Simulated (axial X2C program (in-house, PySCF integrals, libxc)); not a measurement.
## Photoelectron levels of TsH by EOM-IP-CCSD

Calculated with an in-house all-electron X2C program for linear molecules (integrals from PySCF): two-component X2C with atomic mean-field Coulomb and Gaunt terms, Gaussian nuclei, basis Ts dyall-cv3z, H dyall-v3z with contracted cores.

R = 1.965 Å (near the PBE0 minimum at charge 0 of the determinant lowest at the starting distance; the state shown can have its own minimum elsewhere).

Vertical ionisation energies of TsH to the states of TsH⁺:

| Ω of TsH⁺ | vertical IE (eV) | above lowest (cm⁻¹) | ionised spinor | one-hole weight |
| --- | --- | --- | --- | --- |
| 3/2 | 7.852 | 0 | 98% Ts pπ | 0.98 |
| 1/2 | 10.187 | 18831 | 51% H sσ, 23% Ts pπ, 20% Ts pσ | 0.92 |

This point took 24 s on 1 thread of Arm Neoverse N1 (shared host).

Reference electrons by ω block (each with its −ω partner): 1/2: 31, 3/2: 18, 5/2: 8, 7/2: 2. 18 electrons of TsH correlated (inner shells frozen), 90 natural virtual spinors (a truncated set); levels can be off by some tenths of an eV. Roots sought by Ω: (1/2: 4, 3/2: 3, 5/2: 1); rows need 60 % one-particle weight and stop where some Ω has no more roots. Missing are any skipped roots, higher Ω and states of a further excitation; these come out far too high here and may in truth be low or lowest. T1 of the reference 0.012 (Lee–Taylor). Number of frozen shells: Ts 6 s, 5 p, 3 d, 2 f; H none.
